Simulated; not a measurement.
Li2+, 1 electrons, occupied as 1s1.

All-electron calculation, non-relativistic Kohn-Sham, PBE, spin-unpolarised, spherical densities, point nucleus; without spin polarisation the odd electron is poorly described. Program: a radial shooting solver on a logarithmic mesh with Libxc functionals.

Energy parts (hartree):
part                    energy
total                 -4.34405
kinetic                4.32851
electron-nucleus      -8.82542
Hartree                0.91328
exchange-correlation  -0.76042

Orbitals (lengths in bohr, moments of r in powers of bohr; r(max) is where P^2 peaks):
\begin{tabular}{lrrrrrr}
orbital & occ. & eigenvalue (hartree) & <r^4> & <r^2> & <1/r> & r(max) \\ \hline
1s & 1 & -3.63489 & 0.3279 & 0.3570 & 2.942 & 0.3363 \\
\end{tabular}

The highest occupied level is 1s at -98.911 eV. Virial ratio -V/T = 2.00359. The density falls to 0.001 e/bohr^3 at r = 1.56 bohr.

Run time: the run behind this needed 0.02 s (wall time) on one thread (processor not recorded).
